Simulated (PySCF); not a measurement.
The aim was a calculation of H3Si2, charge +1, singlet, at a GFN2-xTB geometry (a state made from the parent by changing its charge) with PySCF with MP2/6-31G*.

Input for PySCF:
```python
from pyscf import gto, scf, mp

mol = gto.Mole()
mol.atom = '''
Si
Si 1 2.308447
H  1 1.497107 2 100.567422
H  2 1.482650 1 151.427867 3 -1.892103
H  2 99.910394 4 1.471462 1 -179.884424
'''
mol.basis = '6-31g*'
mol.charge = 1
mol.verbose = 3
mol.build()

mf = scf.RHF(mol)
mf.kernel()

pt = mp.MP2(mf)
pt.kernel()
print('E(MP2) = %.10f' % pt.e_tot)
```

It wrote (shortened):

```
SCF not converged.
SCF energy = -578.416626667523
E(RMP2) = -578.543088380061  E_corr = -0.126461712537547
E(SCS-RMP2) = -578.554849739557  E_corr = -0.138223072033352
E(MP2) = -578.5430883801
```

Q: Why isn't this the intended calculation, and what should change?

A: Distance and angle are swapped in row 5. The run doesn't converge: `SCF not converged.`. Mend: distance first, then angle.
```diff
 H  2 1.482650 1 151.427867 3 -1.892103
-H  2 99.910394 4 1.471462 1 -179.884424
+H  2 1.471462 4 99.910394 1 -179.884424
 '''
```
The mended run converges to -579.32783 Eh.
